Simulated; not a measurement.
Born–Oppenheimer molecular dynamics of CH₆AlFSi₂ (11 atoms, charge 0, multiplicity 1). It goes on from the last frame of an earlier run, with new velocities.

All numbers below come from an electronic-structure code, RKS PBE/STO-3G.

| Quantity | Value |
| --- | --- |
| ensemble | NVE (velocity Verlet) |
| time step | 0.5 fs |
| steps asked | 400 |
| starting velocities drawn for | 500 K |
| seed | 594763 |

Frames 2.5 fs apart, positions in Å, forces in eV/Å.

Velocities at 30 fs (Å/ps):

```
F 0.54 -1.04 -3.58
Al -3.42 -3.55 -2.11
Si -4.67 5.53 1.40
C -1.28 -1.94 0.31
Si 7.22 -1.17 3.26
H 18.94 -2.39 39.46
H 29.23 20.47 -36.22
H 19.28 -16.16 3.75
H 2.51 -21.12 1.30
H 1.94 10.47 -16.55
H -46.64 25.25 -1.28
```

```xyz
11
Properties=species:S:1:pos:R:3:forces:R:3 time_fs=30 energy_less_start_eV=-0.106 T=593
F 2.108 -2.643 1.052 -0.65 0.95 -0.57
Al 1.181 -1.393 0.408 0.33 -0.80 0.61
Si 0.446 0.642 1.257 1.75 -1.11 -4.61
C -0.713 0.646 -0.323 1.43 1.13 -1.33
Si -0.362 -1.021 -1.289 -0.07 -0.42 1.46
H -0.463 0.344 2.193 -2.19 0.07 3.32
H 1.147 1.893 1.171 0.15 0.63 0.84
H -1.748 0.799 -0.032 -0.74 0.04 0.01
H -0.417 1.544 -1.002 -0.65 -1.49 1.04
H 0.392 -0.697 -2.458 0.07 0.23 -0.98
H -1.500 -1.926 -1.678 0.59 0.77 0.20
11
Properties=species:S:1:pos:R:3:forces:R:3 time_fs=32.5 energy_less_start_eV=-0.379 T=824
F 2.109 -2.644 1.042 -0.62 0.84 -0.56
Al 1.173 -1.403 0.404 0.54 -0.53 1.01
Si 0.436 0.655 1.256 0.57 -0.73 -2.14
C -0.712 0.642 -0.325 1.16 -1.05 0.28
Si -0.344 -1.024 -1.280 -0.57 -0.16 -0.12
H -0.463 0.347 2.370 0.18 0.87 0.40
H 1.215 1.947 1.107 -0.69 -0.83 0.97
H -1.735 0.762 -0.020 -1.18 0.16 -0.03
H -0.427 1.461 -0.977 -0.10 0.69 -0.37
H 0.393 -0.667 -2.518 -0.54 -0.11 0.19
H -1.591 -1.837 -1.673 1.26 0.83 0.36
11
Properties=species:S:1:pos:R:3:forces:R:3 time_fs=35 energy_less_start_eV=-0.190 T=665
F 2.107 -2.643 1.030 -0.49 0.61 -0.48
Al 1.166 -1.414 0.402 0.61 -0.17 1.31
Si 0.427 0.666 1.251 -0.23 -0.91 0.27
C -0.706 0.634 -0.326 -1.18 -1.99 1.79
Si -0.327 -1.028 -1.271 -0.30 0.66 -1.00
H -0.460 0.399 2.576 1.46 1.10 -2.00
H 1.246 1.957 1.100 -0.85 -1.11 0.85
H -1.780 0.734 -0.013 0.65 0.01 -0.60
H -0.444 1.418 -0.972 0.26 2.01 -1.25
H 0.365 -0.643 -2.569 -0.70 -0.33 0.91
H -1.611 -1.702 -1.648 0.77 0.13 0.19
11
Properties=species:S:1:pos:R:3:forces:R:3 time_fs=37.5 energy_less_start_eV=-0.284 T=745
F 2.104 -2.639 1.017 -0.25 0.25 -0.33
Al 1.160 -1.425 0.402 0.50 0.33 1.46
Si 0.418 0.675 1.246 -0.42 -1.64 1.24
C -0.705 0.618 -0.319 -0.74 0.90 -0.45
Si -0.311 -1.030 -1.264 0.32 1.36 -0.70
H -0.376 0.513 2.671 1.29 0.74 -2.55
H 1.229 1.907 1.143 -0.22 -0.23 0.50
H -1.796 0.706 -0.038 0.85 -0.03 -0.50
H -0.451 1.472 -1.023 -0.45 -0.59 0.93
H 0.297 -0.636 -2.571 -0.27 -0.24 0.58
H -1.589 -1.561 -1.613 -0.61 -0.84 -0.17
11
Properties=species:S:1:pos:R:3:forces:R:3 time_fs=40 energy_less_start_eV=-0.399 T=843
F 2.100 -2.635 1.003 0.07 -0.19 -0.13
Al 1.156 -1.435 0.406 0.25 0.91 1.49
Si 0.408 0.681 1.243 -0.13 -2.58 0.43
C -0.707 0.605 -0.313 0.69 1.92 -1.52
Si -0.295 -1.030 -1.258 -0.31 1.20 0.12
H -0.220 0.671 2.622 0.08 0.12 -1.18
H 1.201 1.845 1.215 0.83 1.11 -0.01
H -1.770 0.677 -0.091 -0.61 -0.02 0.11
H -0.481 1.501 -1.029 -0.38 -1.41 1.46
H 0.215 -0.643 -2.543 0.46 0.11 -0.59
H -1.599 -1.467 -1.586 -0.95 -1.16 -0.19
11
Properties=species:S:1:pos:R:3:forces:R:3 time_fs=42.5 energy_less_start_eV=-0.177 T=653
F 2.096 -2.632 0.988 0.43 -0.64 0.08
Al 1.152 -1.444 0.413 -0.04 1.41 1.45
Si 0.398 0.681 1.240 1.77 -2.19 -2.51
C -0.706 0.600 -0.315 0.16 0.28 -0.08
Si -0.279 -1.026 -1.252 -2.03 0.68 -0.08
H -0.064 0.837 2.516 -1.84 -0.15 2.42
H 1.218 1.841 1.286 0.86 0.78 -0.65
H -1.773 0.646 -0.139 -0.80 -0.14 0.47
H -0.531 1.460 -0.959 0.37 0.57 -0.29
H 0.158 -0.644 -2.546 0.72 0.23 -1.00
H -1.657 -1.438 -1.569 0.40 -0.83 0.18
11
Properties=species:S:1:pos:R:3:forces:R:3 time_fs=45 energy_less_start_eV=0.033 T=473
F 2.094 -2.630 0.974 0.73 -0.99 0.26
Al 1.148 -1.449 0.424 -0.29 1.71 1.33
Si 0.392 0.677 1.233 2.56 -0.59 -1.13
C -0.705 0.598 -0.317 -1.68 -0.94 1.08
Si -0.268 -1.022 -1.247 -2.56 0.66 -1.52
H -0.007 0.996 2.530 -1.77 -0.43 1.74
H 1.282 1.879 1.318 -0.01 -0.65 -1.17
H -1.815 0.607 -0.160 0.68 -0.13 0.42
H -0.561 1.452 -0.905 0.66 1.99 -1.48
H 0.141 -0.634 -2.601 0.38 -0.12 0.12
H -1.694 -1.460 -1.541 1.32 -0.51 0.35
11
Properties=species:S:1:pos:R:3:forces:R:3 time_fs=47.5 energy_less_start_eV=-0.012 T=511
F 2.094 -2.632 0.961 0.89 -1.16 0.37
Al 1.143 -1.451 0.437 -0.46 1.75 1.12
Si 0.391 0.671 1.224 1.94 0.96 2.27
C -0.711 0.592 -0.314 -1.21 1.87 -0.83
Si -0.261 -1.016 -1.244 -1.77 0.77 -2.35
H -0.051 1.125 2.637 -0.59 -1.25 -1.42
H 1.347 1.881 1.284 -0.59 -1.29 -1.14
H -1.824 0.562 -0.157 0.77 0.14 0.37
H -0.557 1.537 -0.922 -0.07 -0.94 0.36
H 0.148 -0.631 -2.650 0.05 -0.38 1.03
H -1.657 -1.513 -1.494 1.02 -0.45 0.22
11
Properties=species:S:1:pos:R:3:forces:R:3 time_fs=50 energy_less_start_eV=-0.119 T=604
F 2.097 -2.637 0.948 0.87 -1.10 0.37
Al 1.137 -1.448 0.453 -0.51 1.57 0.87
Si 0.394 0.668 1.220 0.92 0.89 2.96
C -0.723 0.595 -0.316 0.48 2.49 -1.39
Si -0.259 -1.008 -1.247 -0.28 0.94 -1.69
H -0.132 1.183 2.671 0.17 -1.41 -2.41
H 1.379 1.812 1.182 -0.44 -0.83 -0.75
H -1.794 0.524 -0.130 -0.52 0.31 0.43
H -0.554 1.578 -0.925 -0.47 -1.86 0.86
H 0.158 -0.648 -2.643 -0.01 -0.32 0.80
H -1.565 -1.595 -1.435 -0.20 -0.69 -0.06
11
Properties=species:S:1:pos:R:3:forces:R:3 time_fs=52.5 energy_less_start_eV=-0.622 T=1034
F 2.102 -2.646 0.937 0.66 -0.80 0.31
Al 1.131 -1.443 0.471 -0.44 1.20 0.63
Si 0.399 0.666 1.221 -0.25 -0.52 1.66
C -0.734 0.609 -0.323 0.38 -0.26 0.31
Si -0.257 -0.999 -1.253 0.20 0.71 0.02
H -0.206 1.159 2.568 0.37 -0.87 -1.59
H 1.390 1.698 1.036 0.38 0.38 -0.35
H -1.789 0.505 -0.079 -0.56 0.39 0.25
H -0.577 1.524 -0.886 -0.25 0.45 -0.57
H 0.170 -0.684 -2.594 0.21 -0.01 -0.46
H -1.481 -1.717 -1.378 -0.70 -0.67 -0.21
11
Properties=species:S:1:pos:R:3:forces:R:3 time_fs=55 energy_less_start_eV=-0.624 T=1037
F 2.110 -2.657 0.927 0.31 -0.33 0.21
Al 1.123 -1.434 0.491 -0.22 0.63 0.38
Si 0.404 0.662 1.226 0.45 -1.87 -1.85
C -0.743 0.621 -0.329 -0.83 -2.47 1.93
Si -0.255 -0.988 -1.259 -0.62 -0.39 1.15
H -0.264 1.089 2.381 -0.64 0.56 1.38
H 1.419 1.601 0.870 0.55 0.83 0.13
H -1.811 0.509 -0.014 0.52 0.44 -0.26
H -0.615 1.497 -0.880 -0.02 2.16 -1.55
H 0.194 -0.721 -2.571 0.32 0.17 -1.27
H -1.432 -1.875 -1.333 0.17 0.26 -0.24
11
Properties=species:S:1:pos:R:3:forces:R:3 time_fs=57.5 energy_less_start_eV=-0.373 T=822
F 2.118 -2.669 0.917 -0.09 0.21 0.11
Al 1.115 -1.424 0.511 0.16 -0.12 0.10
Si 0.410 0.656 1.226 1.83 -1.44 -3.84
C -0.755 0.624 -0.327 -0.34 0.56 -0.06
Si -0.254 -0.977 -1.263 -0.62 -1.24 0.42
H -0.360 1.049 2.270 -1.22 1.33 2.68
H 1.476 1.550 0.713 -0.36 0.27 0.93
H -1.808 0.538 0.036 0.33 0.24 -0.41
H -0.656 1.569 -0.948 -0.29 -0.99 0.61
H 0.234 -0.749 -2.613 -0.12 0.03 -0.25
H -1.374 -2.016 -1.303 0.71 1.15 -0.29
```

Of the whole run (200 fs, mean temperature of the second half 645 K): The conserved energy stayed within 0.36 meV per atom of its start (net change 0.11 meV per atom), so the integration is sound. A run of 0.2 ps of so small a system gives no equilibrium averages. Limits of this set-up: minimal basis.

Run time: 10 min on 1 thread of Arm Neoverse V2, with other jobs on the host, peak memory 0.083 GiB.
